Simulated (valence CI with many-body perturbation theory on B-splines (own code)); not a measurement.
# E1 transitions of Md19+

Computed by valence CI with perturbative core correlation (CI+MBPT): four valence electrons over a frozen Dirac-Fock core [Xe] 4f14 5d10, a basis of 8 s, 8 p, 9 d, 9 f, 6 g, 3 h, 2 i functions for each j, with the one-electron correlation potential Σ1, the two-electron term Σ2, the three-electron term Σ3, Breit, model QED; selected CI, second order for the rest (own B-spline code, finite nucleus).

No measured spectrum was set against this ion. As an estimate, terms of the open shell hold to a few per cent of their energy, and close levels can change places; configurations with another count of f electrons can be misplaced by thousands of cm⁻¹. Core correlation moves these levels by up to 26000 cm⁻¹, and in measured spectra 5 to 20 % of such shifts remained as error; rates that hang on mixing are uncertain with them.

Lines 151 to 200 of 213 in falling wavelength, among levels below 249150 cm⁻¹, chosen from the strongest by gf and those to the six lowest levels. Wavelengths and rates use the calculated energies, so an error of 2000 cm⁻¹ moves a line at 502.1 Å by 1 % and its rate by three times that or more. Electric multipoles are in the length gauge, E1 and E2 with the static RPA response of the core. Weak lines are less certain than strong ones. Lines between different terms over intervals too small for the method are left out, as are lines whose strength nearly cancels. Where a level lies close to another of its J and parity, the split of strength between their lines is uncertain. The highest levels of a list are the least certain.

Levels are named by their leading jj configuration (3d3/2^4 stands for four electrons in 3d with j = 3/2), which in mixed levels can hold well under half, so a name can repeat and another be missing. Letters in brackets count levels of one name in rising energy.

```tsv
λ vac (Å)	Upper	Lower	A (s⁻¹)	S (a.u.) with core polarisation	S without
502.1	(5f5/2^2 5f7/2 6s) J=3 [a]	(5f5/2^2 6s^2) J=4	2.60e+02	1.14e-07	1.56e-07
501.4	(5f5/2 5f7/2^2 6s) J=2 [d]	(5f5/2 5f7/2 6s^2) J=2	3.05e+06	9.48e-04	1.37e-03
500.9	(5f5/2^2 5f7/2 6s) J=2 [b]	(5f5/2^2 6s^2) J=2	1.48e+07	4.58e-03	6.70e-03
499.6	(5f5/2 5f7/2^2 6s) J=6 [a]	(5f5/2 5f7/2 6s^2) J=5	2.74e+05	2.19e-04	3.30e-04
496.3	(5f5/2 5f7/2^2 6s) J=5 [a]	(5f5/2 5f7/2 6s^2) J=5	2.84e+06	1.89e-03	2.79e-03
495.1	(5f5/2^2 5f7/2 6s) J=3 [b]	(5f5/2^2 6s^2) J=2	2.32e+05	9.74e-05	1.41e-04
494.7	(5f5/2^2 5f7/2 6s) J=5 [b]	(5f5/2^2 6s^2) J=4	1.01e+06	6.61e-04	9.60e-04
494.7	(5f5/2 5f7/2^2 6s) J=3 [a]	(5f5/2 5f7/2 6s^2) J=3	2.04e+06	8.54e-04	1.24e-03
493.8	(5f5/2 5f7/2^2 6s) J=3 [a]	(5f5/2 5f7/2 6s^2) J=4	5.21e+03	2.17e-06	2.40e-06
491.3	(5f5/2 5f7/2^2 6s) J=4 [a]	(5f5/2 5f7/2 6s^2) J=5	3.25e+06	1.71e-03	2.52e-03
491.1	(5f5/2 5f7/2^2 6s) J=2 [b]	(5f5/2 5f7/2 6s^2) J=3	5.86e+06	1.71e-03	2.51e-03
490.7	(5f5/2 5f7/2^2 6s) J=7 [b]	(5f5/2 5f7/2 6s^2) J=6	2.64e+07	2.30e-02	3.38e-02
490.5	(5f5/2^2 6s 6p1/2) J=4	(5f5/2 5f7/2 6s^2) J=3	3.47e+05	1.82e-04	2.69e-04
489.6	(5f5/2^2 6s 6p1/2) J=4	(5f5/2 5f7/2 6s^2) J=4	5.80e+05	3.02e-04	4.41e-04
489.1	(5f5/2^2 5f7/2 6s) J=4 [d]	(5f5/2 5f7/2 6s^2) J=5	4.75e+05	2.47e-04	3.65e-04
487.0	(5f5/2 5f7/2^2 6s) J=4 [b]	(5f5/2 5f7/2 6s^2) J=3	1.21e+04	6.23e-06	9.67e-06
486.1	(5f5/2 5f7/2^2 6s) J=4 [b]	(5f5/2 5f7/2 6s^2) J=4	2.05e+06	1.05e-03	1.52e-03
486.1	(5f5/2^2 5f7/2 6s) J=3 [c]	(5f5/2^2 6s^2) J=2	1.99e+06	7.89e-04	1.16e-03
483.9	(5f5/2^2 5f7/2 6s) J=4 [b]	(5f5/2^2 6s^2) J=4	2.46e+06	1.24e-03	1.83e-03
482.8	(5f5/2 5f7/2^2 6s) J=1 [b]	(5f5/2^2 6s^2) J=0	1.21e+07	2.01e-03	2.96e-03
482.4	(5f5/2 5f7/2^2 6s) J=5 [b]	(5f5/2 5f7/2 6s^2) J=4	5.38e+06	3.28e-03	4.85e-03
481.3	(5f5/2 5f7/2^2 6s) J=4 [c]	(5f5/2 5f7/2 6s^2) J=3	9.41e+02	4.66e-07	1.05e-06
480.4	(5f5/2 5f7/2^2 6s) J=4 [c]	(5f5/2 5f7/2 6s^2) J=4	3.43e+05	1.69e-04	2.54e-04
479.5	(5f5/2 5f7/2^2 6s) J=6 [b]	(5f5/2 5f7/2 6s^2) J=5	3.24e+06	2.29e-03	3.35e-03
478.5	(5f5/2^2 5f7/2 6s) J=2 [c]	(5f5/2^2 6s^2) J=2	8.59e+05	2.32e-04	3.31e-04
477.2	(5f5/2^2 5f7/2 6s) J=1 [b]	(5f5/2^2 6s^2) J=2	5.19e+05	8.34e-05	1.27e-04
475.4	(5f5/2^2 6s 6p1/2) J=4	(5f5/2 5f7/2 6s^2) J=5	1.25e+07	5.99e-03	8.81e-03
475.3	(5f5/2^2 5f7/2 6s) J=4 [c]	(5f5/2^2 6s^2) J=4	8.12e+05	3.87e-04	5.73e-04
474.7	(5f5/2 5f7/2^2 6s) J=3 [b]	(5f5/2 5f7/2 6s^2) J=3	7.68e+05	2.84e-04	4.00e-04
473.9	(5f5/2 5f7/2^2 6s) J=3 [b]	(5f5/2 5f7/2 6s^2) J=4	2.84e+06	1.04e-03	1.53e-03
472.1	(5f5/2 5f7/2^2 6s) J=4 [b]	(5f5/2 5f7/2 6s^2) J=5	3.72e+04	1.74e-05	2.71e-05
471.1	(5f5/2^2 5f7/2 6s) J=3 [b]	(5f5/2^2 6s^2) J=4	4.32e+05	1.56e-04	2.31e-04
471.0	(5f5/2 5f7/2^2 6s) J=5 [c]	(5f5/2 5f7/2 6s^2) J=4	4.98e+05	2.82e-04	4.08e-04
470.0	(5f5/2 5f7/2^2 6s) J=2 [c]	(5f5/2 5f7/2 6s^2) J=3	1.52e+07	3.89e-03	5.68e-03
468.6	(5f5/2 5f7/2^2 6s) J=5 [b]	(5f5/2 5f7/2 6s^2) J=5	1.03e+04	5.75e-06	9.56e-06
466.8	(5f5/2 5f7/2^2 6s) J=4 [c]	(5f5/2 5f7/2 6s^2) J=5	1.47e+06	6.66e-04	9.75e-04
465.7	(5f5/2 5f7/2^2 6s) J=6 [c]	(5f5/2 5f7/2 6s^2) J=5	2.42e+07	1.57e-02	2.30e-02
464.4	(5f5/2^2 5f7/2 6s) J=3 [d]	(5f5/2^2 6s^2) J=2	7.29e+06	2.52e-03	3.67e-03
462.9	(5f5/2 5f7/2^2 6s) J=2 [d]	(5f5/2 5f7/2 6s^2) J=3	6.18e+06	1.51e-03	2.23e-03
462.9	(5f5/2^2 5f7/2 6s) J=3 [c]	(5f5/2^2 6s^2) J=4	1.08e+06	3.71e-04	5.44e-04
461.9	(5f5/2^2 5f7/2 6s) J=5 [c]	(5f5/2^2 6s^2) J=4	4.44e+06	2.38e-03	3.50e-03
460.8	(5f5/2^2 5f7/2 6s) J=1 [c]	(5f5/2^2 6s^2) J=2	4.60e+07	6.66e-03	9.75e-03
460.8	(5f5/2 5f7/2^2 6s) J=2 [a]	(5f5/2^2 6s^2) J=2	2.62e+06	6.32e-04	9.36e-04
457.9	(5f5/2 5f7/2^2 6s) J=5 [c]	(5f5/2 5f7/2 6s^2) J=5	1.25e+07	6.52e-03	9.53e-03
445.4	(5f5/2 5f7/2^2 6s) J=3 [a]	(5f5/2^2 6s^2) J=2	8.91e+06	2.72e-03	4.01e-03
443.8	(5f5/2^2 5f7/2 6s) J=5 [d]	(5f5/2^2 6s^2) J=4	4.17e+06	1.98e-03	2.88e-03
443.2	(5f5/2^2 5f7/2 6s) J=3 [d]	(5f5/2^2 6s^2) J=4	1.47e+06	4.41e-04	6.36e-04
442.4	(5f5/2 5f7/2^2 6s) J=2 [b]	(5f5/2^2 6s^2) J=2	5.11e+06	1.09e-03	1.59e-03
439.2	(5f5/2 5f7/2^2 6s) J=5 [a]	(5f5/2^2 6s^2) J=4	3.24e+06	1.49e-03	2.18e-03
435.9	(5f5/2 5f7/2^2 6s) J=1 [a]	(5f5/2^2 6s^2) J=2	1.35e+07	1.66e-03	2.45e-03
```

Timing: the calculation behind this took 7.3 min on one thread of Arm Neoverse V1. The host was shared with other jobs.
